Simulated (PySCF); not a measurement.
**Radial density of Pu⁵⁶⁺ (plutonium, charge +56)**

PBEsol, [Kr] 4d2, high-spin 3F determinant. Calculation: PySCF 2.14, in an uncontracted even-tempered set (17 s from 8.3 bohr⁻², ratio 2.5; 11 p from 11 bohr⁻², ratio 2.5; 8 d from 11 bohr⁻², ratio 2.5; 4 f from 44 bohr⁻², ratio 2.7; 3 g from 66 bohr⁻², ratio 2.7); the non-relativistic Hamiltonian (point nucleus).

```json
{"r (bohr)": "0.000291", "4πr²ρ (e/bohr)": "0.6070", "4πr²(ρα − ρβ)": "0.0000"}
{"r (bohr)": "0.000490", "4πr²ρ (e/bohr)": "1.654", "4πr²(ρα − ρβ)": "0.0000"}
{"r (bohr)": "0.000825", "4πr²ρ (e/bohr)": "4.395", "4πr²(ρα − ρβ)": "0.0000"}
{"r (bohr)": "0.00139", "4πr²ρ (e/bohr)": "11.19", "4πr²(ρα − ρβ)": "-0.0001"}
{"r (bohr)": "0.00233", "4πr²ρ (e/bohr)": "26.50", "4πr²(ρα − ρβ)": "-0.0001"}
{"r (bohr)": "0.00392", "4πr²ρ (e/bohr)": "55.66", "4πr²(ρα − ρβ)": "-0.0003"}
{"r (bohr)": "0.00660", "4πr²ρ (e/bohr)": "95.90", "4πr²(ρα − ρβ)": "-0.0004"}
{"r (bohr)": "0.0111", "4πr²ρ (e/bohr)": "121.8", "4πr²(ρα − ρβ)": "0.0011"}
{"r (bohr)": "0.0187", "4πr²ρ (e/bohr)": "114.7", "4πr²(ρα − ρβ)": "0.0271"}
{"r (bohr)": "0.0314", "4πr²ρ (e/bohr)": "138.5", "4πr²(ρα − ρβ)": "0.2946"}
{"r (bohr)": "0.0528", "4πr²ρ (e/bohr)": "170.7", "4πr²(ρα − ρβ)": "1.7861"}
{"r (bohr)": "0.0889", "4πr²ρ (e/bohr)": "140.7", "4πr²(ρα − ρβ)": "3.7312"}
{"r (bohr)": "0.149", "4πr²ρ (e/bohr)": "137.9", "4πr²(ρα − ρβ)": "0.0665"}
{"r (bohr)": "0.251", "4πr²ρ (e/bohr)": "51.82", "4πr²(ρα − ρβ)": "7.7243"}
{"r (bohr)": "0.423", "4πr²ρ (e/bohr)": "21.58", "4πr²(ρα − ρβ)": "3.3477"}
{"r (bohr)": "0.711", "4πr²ρ (e/bohr)": "0.1676", "4πr²(ρα − ρβ)": "0.0335"}
```

A non-relativistic calculation at this Z misses sizeable relativistic shifts. Spin-orbit coupling is strong in this species (close to jj coupling), so the high-spin LS determinant is a model state, not a physical level.
